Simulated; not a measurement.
A set of 12 reactions (group exchange), with CCSD(T)/CBS values in kJ/mol:

| reaction | ΔE |
| --- | --- |
| `F[SiH2][InH2]` + `CB[SiH3]` → `[SiH3]B[CH2][InH2]` + `F[SiH3]` | -41.2 |
| `B[SiH](Cl)BN` + `CBr` → `NBCBr` + `B[SiH2]Cl` | -15.8 |
| `[OH][GeH2][NH][SiH](O)F` + `C[SiH](O)O` → `O[SiH](O)C[SiH](O)F` + `[NH2][GeH2][OH]` | 65.2 |
| `FC#C[TeH]` + `C#CN` → `NC#C[TeH]` + `C#CF` | -8.2 |
| `NB(Cl)CF` + `CCO` → `NB(O)Cl` + `CCCF` | -187.0 |
| `C=[N][GaH][CH3]` + `BC` → `B[CH2][GaH][CH3]` + `C=N` | 1.0 |
| `[SiH3]B1CN1` + `[InH3]` → `[InH2][B]1CN1` + SiH₄ | -18.3 |
| `C[S][Al]([OH])[SiH3]` + `CC(C)C=O` → `O=[CH][Al]([OH])[SiH3]` + `CSC(C)C` | 166.2 |
| `COB(C)O` + `C/C=C\CC` → `COBO` + `CC/C=C\CC` | 46.0 |
| `CO[Si](Cl)(OC)[Se]C` + `C[SiH3]` → `C[SiH2][Se]C` + `CO[SiH](Cl)OC` | 6.4 |
| `O[SiH](O)[AlH2]` + `C1[SiH2]CS1` → `[AlH2][SiH]1CSC1` + `O[SiH2]O` | -69.5 |
| `CO[SiH](C)[SiH3]` + `[SbH3]` → `C[SiH]([SiH3])[SbH2]` + CH₃OH | 41.2 |

Calculated with an electronic-structure code (gas phase, PBE0-D4/def2-TZVP geometries, no zero-point term in ΔE). CCSD(T)/CBS adds triple-zeta CCSD(T) − MP2 to the extrapolated MP2 energy (def2 sets, frozen cores). This one scheme is used for every species. Double bonds are as drawn, so ΔE can hold a change between cis and trans. DFT in def2-TZVPP. B3LYP here is the variant with VWN-RPA as its local correlation; programs differ in this. Elements past krypton have def2 core potentials. For Br, Ga, Ge, In, Sb, Se, Te outer-core shells are correlated without core-valence functions, which leaves a few kJ/mol of doubt a bond. Scalar relativity is left out up to krypton. Each species was taken in one conformer, which may not be the lowest. Close contacts that the SMILES don't draw, and that count in the energies: S···Si 2.59 Å in `C1[SiH2]CS1`; S···Al 2.51 Å in `[AlH2][SiH]1CSC1`.

(1) Give the mean, mean absolute and largest difference (level minus CCSD(T)/CBS, kJ/mol) for: PBE-D4, B3LYP-D4, ωB97M-V, B2PLYP, r2SCAN, PBE0, HF/def2-TZVPP, MP2/def2-TZVPP, SCS-MP2/def2-TZVPP, CCSD/def2-TZVPP, CCSD(T)/def2-TZVPP, MP2/def2-QZVPP, SCS-MP2/def2-QZVPP, CCSD/CBS(def2). (An estimate is asked.)

The largest T1 diagnostic in the set is 0.016, for `O=[CH][Al]([OH])[SiH3]` (customary mark 0.02).

CCSD(T)/CBS is a level of theory with its own doubt, and the functionals carry their triple-zeta basis error, so these figures describe this set and don't rank the functionals.

## Answers

(1) The calculation gave: 
```
             level  mean  mean absolute  largest
            PBE-D4   2.6            6.8     17.5
          B3LYP-D4   5.9            6.7     25.0
           ωB97M-V   2.8            3.6     14.9
            B2PLYP   4.4            5.4     19.9
            r2SCAN   3.7            5.5     15.2
              PBE0   3.4            6.3     25.6
     HF/def2-TZVPP  11.4           16.5     56.3
    MP2/def2-TZVPP  -2.1            3.9    -10.6
SCS-MP2/def2-TZVPP   0.7            3.1     10.5
   CCSD/def2-TZVPP   3.1            3.8     14.6
CCSD(T)/def2-TZVPP   1.4            1.5      8.3
    MP2/def2-QZVPP  -2.8            4.0    -10.9
SCS-MP2/def2-QZVPP   0.1            2.8      6.4
    CCSD/CBS(def2)   1.8            2.7     10.2
```

Wall times of runs on species here (4 to 18 atoms): PBE-D4/def2-TZVPP single point (48 runs), 0.4 to 23 s each on 2 to 4 threads, plus one NVIDIA H100 GPU for 6 of the runs; B3LYP-D4/def2-TZVPP single point (48 runs), 0.5 to 28 s each on 2 to 4 threads, plus one NVIDIA H100 GPU for 6 of the runs; wB97M-V/def2-TZVPP single point (48 runs), 1.6 to 31 s each on 2 to 4 threads, plus one NVIDIA H100 GPU for 6 of the runs; CCSD(T)/def2-QZVPP single point (9 runs), 6.5 s to 2.9 min each on 2 threads, plus one NVIDIA H100 GPU for 2 of the runs; PBE0-D4/def2-TZVP relaxation (48 runs), 1.9 to 88 s each on 2 to 4 threads, plus one NVIDIA H100 GPU for 6 of the runs; PBE0-D4/def2-TZVP vibrational analysis (39 runs), 3.5 s to 5.3 min each on 2 to 4 threads. They ran on various AMD EPYC, Arm Neoverse and Intel Xeon processors (where recorded). Some hosts and some GPUs were shared, and the program was a development build.
